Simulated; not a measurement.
The numbers below are computed, except where a source is named.
Species: Pu33+. Configuration: [Kr] 4d10 4f14 5s1. Code: a radial shooting solver on a logarithmic mesh with Libxc functionals. Model: scalar-relativistic Kohn-Sham, r2SCAN, spin-polarised, spherical densities, finite nucleus; open shells are filled with parallel spins first (spin-orbit coupling, left out, can overturn this in heavy ions); meta-GGA in the generalised Kohn-Sham scheme; Fermi nuclear charge, rms radius 5.8948 fm.

Unscreened Slater integrals over Kohn-Sham orbitals (eV). They are taken over the spin-up orbitals. Empty in this configuration: 5p.

integral,value
"F0(5s,5s)",41.759
"F0(5s,4f)",49.937
"G3(5s,4f)",5.8534
"F0(5s,4d)",49.619
"G2(5s,4d)",6.0416
"F0(5s,4p)",49.894
"G1(5s,4p)",4.9912
"F0(5s,5p)",40.074
"G1(5s,5p)",26.682
"F0(4f,4f)",75.522
"F2(4f,4f)",39.524
"F4(4f,4f)",25.666
"F6(4f,4f)",18.736
"F0(4f,4d)",73.252
"F2(4f,4d)",36.600
"F4(4f,4d)",23.778
"G1(4f,4d)",39.335
"G3(4f,4d)",26.498
"G5(4f,4d)",19.276
"F0(4f,4p)",74.253
"F2(4f,4p)",37.655
"G2(4f,4p)",31.181
"G4(4f,4p)",22.475
"F0(4f,5p)",47.012
"F2(4f,5p)",15.877
"G2(4f,5p)",4.8243
"G4(4f,5p)",4.5700
"F0(4d,4d)",72.220
"F2(4d,4d)",36.900
"F4(4d,4d)",24.987
"F0(4d,4p)",73.082
"F2(4d,4p)",37.573
"G1(4d,4p)",47.240
"G3(4d,4p)",30.004
"F0(4d,5p)",46.737
"F2(4d,5p)",16.306
"G1(4d,5p)",4.6304
"G3(4d,5p)",4.7570
"F0(4p,4p)",74.131
"F2(4p,4p)",38.703
"F0(4p,5p)",46.984
"F2(4p,5p)",16.024
"G0(4p,5p)",3.4694
"G2(4p,5p)",4.5377
"F0(5p,5p)",38.658
"F2(5p,5p)",20.765

The run behind this took 0.24 s of wall time on one thread (processor not recorded).
